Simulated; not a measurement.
Program: an electronic-structure code.

Input file:

```yaml
crystal:
  periodic: [false, false, false]
  atoms:
    - { symbol: In, position_ang: [0.133559, 0.17259, 0.414335] }
    - { symbol: Cl, position_ang: [0.380387, -0.927051, 2.460614] }
    - { symbol: O, position_ang: [1.293996, -0.053709, -1.17419] }
    - { symbol: H, position_ang: [1.84664, -0.841975, -1.103102] }
    - { symbol: Cl, position_ang: [-2.279192, 0.41964, -0.264839] }
    - { symbol: O, position_ang: [-0.243121, 2.24562, 0.815943] }
    - { symbol: Al, position_ang: [-1.975192, 2.673253, 0.317731] }
    - { symbol: H, position_ang: [-2.027354, 3.487249, -1.036371] }
    - { symbol: H, position_ang: [-2.839244, 2.9947, 1.607393] }
    - { symbol: H, position_ang: [0.178722, 2.662183, 1.576587] }
magnetization:
  spin_polarized: true
  initial_magnetization: 1
basis:
  gaussian: { orbitals: def2-SVP }
hamiltonian:
  xc: pbe0
  dispersion: d4
neb:
  order_check: false
  images: 9
  f_tol: 0.05
  max_iterations: 8
  initial_path: linear
  final_atoms:
    - { symbol: In, position_ang: [0.20118338, 0.05992204, 0.60601286] }
    - { symbol: Cl, position_ang: [0.31608606, -0.84711941, 2.74198229] }
    - { symbol: O, position_ang: [1.44724404, -0.35935593, -0.8735873] }
    - { symbol: H, position_ang: [1.15213318, 0.03472383, -1.70419098] }
    - { symbol: Cl, position_ang: [-2.17299076, 0.30760158, -0.23996937] }
    - { symbol: O, position_ang: [-0.17234232, 2.17119428, 0.88207493] }
    - { symbol: Al, position_ang: [-1.85804716, 2.58324062, 0.23860265] }
    - { symbol: H, position_ang: [-1.78471083, 3.30283326, -1.16985191] }
    - { symbol: H, position_ang: [-2.80827748, 3.00332971, 1.43592384] }
    - { symbol: H, position_ang: [0.1489229, 2.57613001, 1.69710399] }
```

Run as:

```bash
$ dft run input.yaml --threads 4 --pin off --max-ram 5120MiB --backend cpu --events-out ev --progress --plain --runs-dir out
```

Task: What does the program answer?

Result: The program refused the input.

```
Error: a molecule whose nuclei and cores have a total charge of 88 cannot have a net charge of 0 together with 1 unpaired electrons
```

Run time: the PBE0-D4/def2-SVP path search behind this (10 atoms in its input) lasted 0.03 s of wall time on 4 threads of Arm Neoverse V2. The host was shared, so the time is rough. The program was a development build.
